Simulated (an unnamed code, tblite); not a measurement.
Cost and result up the ladder for Si(NMeEt)Me3 (C₆H₁₇NSi) (25 atoms). The state is a singlet with charge 0. Geometry: PBE-D4/def2-SVP.

```xyz
25

Si   -0.2513    0.9021    0.3242
N     0.4986   -0.6965    0.4017
C     1.9430   -0.8113    0.3288
C    -0.2230   -1.9159    0.0651
C    -0.2820   -2.2576   -1.4316
H     2.3106   -1.6431    0.9757
H     2.3403   -1.0025   -0.6998
H     2.4282    0.1179    0.6915
H     0.2478   -2.7667    0.6142
H    -1.2580   -1.8434    0.4611
H    -0.8001   -3.2244   -1.6016
H    -0.8288   -1.4751   -1.9980
H     0.7324   -2.3419   -1.8728
C    -2.1085    0.7000    0.6081
H    -2.5881    1.6999    0.6459
H    -2.3216    0.1866    1.5680
H    -2.5991    0.1291   -0.2064
C     0.0377    1.7547   -1.3478
H    -0.3845    2.7816   -1.3622
H    -0.4299    1.1819   -2.1752
H     1.1223    1.8367   -1.5697
C     0.4905    1.9941    1.6809
H     1.5721    2.1852    1.5244
H     0.3676    1.5267    2.6790
H    -0.0160    2.9818    1.6964
```

The unnamed code on 4 threads of Intel Xeon on a shared host; xTB runs through tblite. Times are rough, summed over both states, and most runs start from the orbitals of an earlier one. PBE0-D4/def2-TZVP serves as the yardstick here, not as an exact answer. The other state is a triplet.

The xTB rows come from tblite.

xTB has no spin-polarisation term.

| level | functions | vertical triplet (eV) | difference from PBE0-D4/def2-TZVP (eV) |
| --- | --- | --- | --- |
| PBE-D4/def2-TZVP | 356 | 5.24 | -0.44 |
| r2SCAN-D4/def2-TZVP | 356 | 5.55 | -0.13 |
| GFN1-xTB | 71 | 6.81 | 1.13 |
| PBE0-D4/def2-TZVP | 356 | 5.68 | 0.00 |
| GFN2-xTB | 54 | 6.56 | 0.88 |

(1) Estimate how long each takes.

Results:

(1) PBE-D4/def2-TZVP 32 s; r2SCAN-D4/def2-TZVP 54 s; PBE0-D4/def2-TZVP 88 s. On shared hardware such times vary by a factor of up to 3.
